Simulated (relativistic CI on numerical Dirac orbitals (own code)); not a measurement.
## What each ingredient does to the levels of Hs⁹⁷⁺

Base calculation: Dirac-Coulomb-Breit CI, separate exchange-only KLI orbitals for each configuration, model QED (radiative potential, 1s self-energy scaled to tabulated hydrogen-like ionisation energies), unscaled Slater integrals.

Configuration list (outside the closed core [Ne]): 3s, 3p, 3d, 4s, 4p, 4d, 4f, 5s, 5p, 5d, 5f, 5g, 6s, 6p, 6d, 7s, 7p. Levels of other configurations are missing.

Variants: (1) P86 correlation estimate. Shifts of the energy above 3s 2S_1/2, in eV, for the lowest level and the first level of each name with at least 55 % of one term (blank where a level changes its place among those of its configuration and J or its character, or is not in the variant):

| Level | Base | Δ(1) |
| --- | --- | --- |
| 3s 2S_1/2 | 0.0 | 0.0 |
| 3p 2P°_1/2 | 294.8 | 0.0 |
| 3p 2P°_3/2 | 2803.1 | 0.0 |
| 3d 2D_3/2 | 3101.0 | 0.0 |
| 3d 2D_5/2 | 3577.0 | 0.0 |
| 4s 2S_1/2 | 8594.8 | +0.4 |
| 4p 2P°_1/2 | 8713.2 | +0.4 |
| 4p 2P°_3/2 | 9735.7 | +0.4 |
| 4d 2D_3/2 | 9848.2 | +0.5 |
| 4d 2D_5/2 | 10054.0 | +0.5 |
| 4f 2F°_5/2 | 10105.5 | +0.8 |
| 4f 2F°_7/2 | 10196.3 | +0.8 |
| 5s 2S_1/2 | 12347.5 | +0.7 |
| 5p 2P°_1/2 | 12405.8 | +0.7 |
| 5p 2P°_3/2 | 12916.1 | +0.7 |
| 5d 2D_3/2 | 12970.9 | +0.8 |
| 5d 2D_5/2 | 13076.9 | +0.8 |
| 5f 2F°_5/2 | 13102.8 | +0.7 |
| 5f 2F°_7/2 | 13149.7 | +0.7 |
| 5g 2G_7/2 | 13153.0 | +0.7 |
| 5g 2G_9/2 | 13180.4 | +0.7 |
| 6s 2S_1/2 | 14306.3 | +1.0 |

At this charge energies of transitions that change n are usually good to better than 1 %, and those within a shell (Δn = 0) to a few per cent.

Ionisation energy from the two ground configurations alone: base 18434 eV. The NIST ASD value (theoretical) is 18400 eV.

Two timed runs behind this took 1.1 s of wall time each, on one thread (processor not recorded).
